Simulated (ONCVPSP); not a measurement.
# Building the ONCV potential for Ra (Z = 88) (PBEsol, scalar-relativistic).

| Item | Value |
| --- | --- |
| Element | radium |
| Generator | ONCVPSP 4.0.1 |
| Type | optimised norm-conserving Vanderbilt (ONCV) |
| Functional | PBEsol |
| Relativity | scalar-relativistic |
| Frozen core | [Xe] 4f14 5d10 |
| Valence charge | 10 |
| Reference configuration | 6s2 6p6 7s1.75 7p0.25 |
| Partial waves | 6s+7s: rc 2.60 bohr, ncon 3, nbas 8, qcut 4.5 1/bohr, 2 projectors; 6p+7p: rc 4.00 bohr, ncon 5, nbas 8, qcut 4.1 1/bohr, 3 projectors, debl 0.2 Ha; d scattering state at 0.4 Ha: rc 3.50 bohr, ncon 4, nbas 8, qcut 3.1 1/bohr, 2 projectors, debl 2.4 Ha |
| Local potential | polynomial inside 2.50 bohr (lpopt 5, dvloc0 4 Ha) |
| Core correction | Teter function, fcfact 3.75, rcfact 1.7 |

In the d channel the program set the typed energies aside and used 0.050, 2.450 Ha.

Poles of the logarithmic derivatives, all-electron (AE) and pseudo (PS). Narrow ghost or core levels that the grid stepped over were put in at their known energies. s: poles at -1.1, 2.9 (AE) and -1.1, 2.6, 4.6 (PS) Ha. p: poles at -0.6, 0.9, 3.1 (AE) and -0.6, 0.9, 3.2 (PS) Ha. d: poles at -2.6, 0.3, 2.5 (AE) and 0.3, 2.5 (PS) Ha. Test radii: s 2.63, p 4.05, d 3.55 bohr.

- Cutoffs needed: 6.8 Ha and 8.3 Ha (the cutoffs (Ha) at which the residual kinetic energy of the hardest occupied pseudo-wave falls to 1 and 0.1 mHa per electron)
- Ghost test: no bound ghost flagged; no localised positive-energy state flagged
- Largest excitation error: -36 meV (all-electron minus pseudo) for 6s2 6p6 7s0 7p0, out of 4 test configurations
- rms error of d²Exc/dni dnj: 3.93 mHa without and 1.95 mHa with the model core

Cost: the ONCVPSP run behind this took 8 s of wall time on one thread (processor not recorded).
